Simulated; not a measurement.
Species: B₂H₃, net charge -1, singlet state. 
Structure (B3LYP-D3(BJ)/def2-TZVP minimum search):
SMILES: B[BH-]
```xyz
5

B     -0.2313    -0.0071     0.7939
B      0.1945     0.0059    -0.6675
H     -0.5645    -0.0173     1.9373
H      0.3451     1.0410    -1.2839
H      0.4035    -1.0181    -1.2852
```
Charge -1, spin multiplicity 1.

Basis-set convergence of Hartree-Fock and CCSD correlation energies (hartree) with the program. Cores are frozen in MP2, double hybrids, RPA and coupled cluster. Open shells: UHF or UKS. Spin-orbit coupling is left out. Non-relativistic.

```
basis        functions      E(HF)  E(corr, CCSD)
-----------  ---------  ---------  -------------
def2-SVPD           64  -50.96492       -0.22813
def2-TZVPPD        125  -51.02757       -0.25702
def2-QZVPPD        225  -51.03179       -0.26607
```

Q: Extrapolate the correlation energy of the two largest sets (X = 3 and 4) as X^-3.

A: E(corr) = (64·(-0.26607) - 27·(-0.25702))/37 = -0.2727 Eh, an estimate of the basis-set limit. The largest set recovers 97.6 % of it.
